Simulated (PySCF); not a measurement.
Geometry (Å), X unknown:
```
atom      x      y      z
  X1   0.00   0.00   0.00
  C2  -0.01   0.00   1.98
  O3  -0.03   0.01   3.12
  C4   0.01   0.01  -1.98
  O5   0.01   0.02  -3.11
  C6   1.98   0.00   0.00
  O7   3.12   0.00  -0.01
  C8  -1.98  -0.01  -0.01
  O9  -3.11  -0.03  -0.02
 C10  -0.01   1.98   0.01
 O11  -0.01   3.11   0.01
 C12   0.01  -1.98   0.00
 O13   0.02  -3.11   0.01
```

Total charge 0, multiplicity 1, GFN2-xTB geometry.

GIAO shieldings of the other atoms, PBE0, x2c-TZVPall-2c with free s on X and pcSseg-1 elsewhere, two-component X2C with screened spin–orbit coupling, IEF-PCM dichloromethane (PySCF).

```tsv
atoms	spin-free (ppm)	with spin–orbit (ppm)
O3/O5/O7/O9/O11/O13	-70.7	-70.1
C2/C4/C6/C8/C10/C12	-27.1	-22.8
```

The difference holds spin–orbit coupling.

What is X, and roughly what is its own shielding with spin–orbit coupling?

Answers

X is molybdenum (Mo); σ = 2166 ppm at X1. The compound is SMILES [O+]#[C-]->[Mo](<-[C-]#[O+])(<-[C-]#[O+])(<-[C-]#[O+])(<-[C-]#[O+])<-[C-]#[O+], C$_{6}$MoO$_{6}$.

Of two timed runs behind this (inputs of 13 atoms), the shorter took 5.1 min of wall time and the longer 15 min, on one thread of Arm Neoverse N1. The hosts were shared with other jobs, which can slow a run.
